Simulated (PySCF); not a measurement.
**Rn³⁺ (radon, charge +3) across methods**

[Xe] 4f14 5d10 6s2 6p3, high-spin 4S determinant. Calculation: PySCF 2.14, in aug-cc-pVTZ-PP with one added diffuse shell each of d, f type with ECP60MDF (6s5p5d3f, 67 functions); scalar relativity through the core potential.

| method | E (hartree) | mean ε 6s α (eV) | mean ε 6s β (eV) | mean ε 6p α (eV) | Σ⟨r²⟩ (bohr²) | ⟨S²⟩ |
| --- | --- | --- | --- | --- | --- | --- |
| CAM-B3LYP | -286.4649 | -55.769 | -52.311 | -38.451 | 42.26 | 3.751 |
| PBE0 | -286.4938 | -54.233 | -50.586 | -37.194 | 42.18 | 3.751 |
| r2SCAN | -286.6098 | -52.694 | -49.337 | -36.266 | 42.14 | 3.752 |
| LDA | -286.1206 | -51.992 | -50.043 | -35.829 | 42.24 | 3.751 |
| MN15 | -285.8909 | -55.963 | -52.265 | -38.027 | 42.08 | 3.751 |
| wB97X-V | -286.4598 | -56.942 | -53.318 | -39.408 | 42.18 | 3.751 |
| PBE | -286.5016 | -51.770 | -49.447 | -35.724 | 42.20 | 3.751 |
| UHF | -285.44295 | -60.419 | -52.477 | -40.704 | 42.50 | 3.753 |
| M06-L | -286.6241 | -51.566 | -49.284 | -35.265 | 42.19 | 3.751 |

Energies and moments cover only the electrons outside the core potential. Spin-orbit coupling, which splits the p, d and f shells strongly at this Z, is absent. Spin-orbit coupling is strong in this species (close to jj coupling), so the high-spin LS determinant is a model state, not a physical level.
